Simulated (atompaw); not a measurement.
What one change does to a pseudopotential (curium, PAW (atompaw))

atompaw 4.2.0.5 input, output lines left out:

```
Cm 96
GGA-PBE scalarrelativistic loggrid 2001 logderivrange -11 5 401
7 7 6 5 0 0
7 0 1.5
7 1 0
6 2 1.5
5 3 7
0 0 0
c
c
c
c
c
v
v
c
c
c
c
v
v
c
c
v
v
c
v
3
2.90 2.25 2.90 2.30
n
n
n
y
-0.1
n
bloechl sinc
bessel
```

All-electron outer shells of the reference configuration (PBE, scalar-relativistic, ld1.x):

```json
{"shell": "5s", "level (eV)": "-373.94", "outermost node (bohr)": "0.35", "outermost maximum (bohr)": "0.58"}
{"shell": "5p", "level (eV)": "-247.11", "outermost node (bohr)": "0.38", "outermost maximum (bohr)": "0.65"}
{"shell": "5d", "level (eV)": "-120.65", "outermost node (bohr)": "0.40", "outermost maximum (bohr)": "0.73"}
{"shell": "6s", "level (eV)": "-55.64", "outermost node (bohr)": "0.72", "outermost maximum (bohr)": "1.23"}
{"shell": "6p", "level (eV)": "-25.57", "outermost node (bohr)": "0.82", "outermost maximum (bohr)": "1.49"}
{"shell": "5f", "level (eV)": "-6.40", "outermost node (bohr)": "0.40", "outermost maximum (bohr)": "0.91"}
{"shell": "7s", "level (eV)": "-4.39", "outermost node (bohr)": "1.60", "outermost maximum (bohr)": "3.27"}
{"shell": "6d", "level (eV)": "-1.81", "outermost node (bohr)": "0.98", "outermost maximum (bohr)": "2.28"}
{"shell": "7p", "level (eV)": "-1.08", "outermost node (bohr)": "2.07", "outermost maximum (bohr)": "4.88"}
```

Change: local potential troulliermartins scheme with l = 4 at 1 Ry, radius 2.90 bohr.

Cutoffs: the cutoffs (Ry, on a coarse ladder) from which the occupation-weighted sum of valence levels, in a spherical-Bessel basis at the reference potential, stays within 10 and 1 mRy of its value at 400 Ry; they do not see the model core or the augmentation charge, which bear on the density cutoff.

Question: What does the change do?

Answer: The potential gets softer (45 Ry and 50 Ry → 40 Ry and 45 Ry); the range in which the s phases agree narrows (upper end 4.6 → 2.8); neither file shows a bound ghost.

```tsv
quantity	base	changed
cutoff, loose	45 Ry	40 Ry
cutoff, tight	50 Ry	45 Ry
loose cutoff by channel (10 mRy a level)	s 15 Ry, p 15 Ry, d 35 Ry, f 25 Ry	s 10 Ry, p 15 Ry, d 35 Ry, f 25 Ry
bound ghosts	none	none
s: phases at 2.92 bohr within 0.05 rad from the reference energy up to (Ry; the scan ends near 5)	4.6	2.8
p: phases at 2.92 bohr within 0.05 rad from the reference energy up to (Ry; the scan ends near 5)	to the end of the scan	4.8
d: phases at 2.92 bohr within 0.05 rad from the reference energy up to (Ry; the scan ends near 5)	1.7	1.9
f: phases at 2.92 bohr within 0.05 rad from the reference energy up to (Ry; the scan ends near 5)	1.5	1.5
lowest overlap eigenvalue by channel	s 0.40, p 0.57, d 1.00, f 1.00	s 0.48, p 0.70, d 1.00, f 1.00
```

 The cutoffs see the waves, projectors and local potential, not the compensation charge or the core.

Timing: of two timed runs behind this, the shorter took 21 s of wall time and the longer 23 s, on one thread (processor not recorded).
